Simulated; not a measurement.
The numbers below are computed, except where a source is named.
All-electron atom: Ce+ in [Xe] 4f1 5d2 (the NIST ground configuration). Level of theory: Dirac Kohn-Sham, LDA (Slater exchange, Perdew-Wang correlation), spin-unpolarised, spherical densities, point nucleus; open shells are shared between the two j in proportion to 2j + 1 (a radial shooting solver on a logarithmic mesh with Libxc functionals).

Unscreened Slater integrals over Kohn-Sham orbitals (cm^-1). Large and small components are both included.

integral          value
F0(5d5/2,5d5/2)   69459
F2(5d5/2,5d5/2)   35326
F4(5d5/2,5d5/2)   23025
F0(5d5/2,5d3/2)   70120
F2(5d5/2,5d3/2)   35659
G2(5d5/2,5d3/2)   35647
G4(5d5/2,5d3/2)   23240
F0(5d5/2,4f7/2)   89083
F2(5d5/2,4f7/2)   23746
F4(5d5/2,4f7/2)   12054
G1(5d5/2,4f7/2)   13914
G3(5d5/2,4f7/2)   10316
G5(5d5/2,4f7/2)  7640.7
F0(5d5/2,4f5/2)   89210
F2(5d5/2,4f5/2)   23543
F4(5d5/2,4f5/2)   11900
G1(5d5/2,4f5/2)   13558
G3(5d5/2,4f5/2)   10107
G5(5d5/2,4f5/2)  7498.6
F0(5d3/2,5d3/2)   70802
F2(5d3/2,5d3/2)   36020
F0(5d3/2,4f7/2)   90596
F2(5d3/2,4f7/2)   24583
G3(5d3/2,4f7/2)   10822
G5(5d3/2,4f7/2)  8006.2
F0(5d3/2,4f5/2)   90730
F2(5d3/2,4f5/2)   24378
G1(5d3/2,4f5/2)   14302
G3(5d3/2,4f5/2)   10615
F0(4f7/2,4f7/2)  185140
F2(4f7/2,4f7/2)   85254
F4(4f7/2,4f7/2)   52964
F6(4f7/2,4f7/2)   37957
F0(4f7/2,4f5/2)  186130
F2(4f7/2,4f5/2)   85758
F4(4f7/2,4f5/2)   53287
G2(4f7/2,4f5/2)   85639
G4(4f7/2,4f5/2)   53216
G6(4f7/2,4f5/2)   38141
F0(4f5/2,4f5/2)  187130
F2(4f5/2,4f5/2)   86274
F4(4f5/2,4f5/2)   53618

The calculation behind this took 0.23 s of wall time on one thread (processor not recorded).
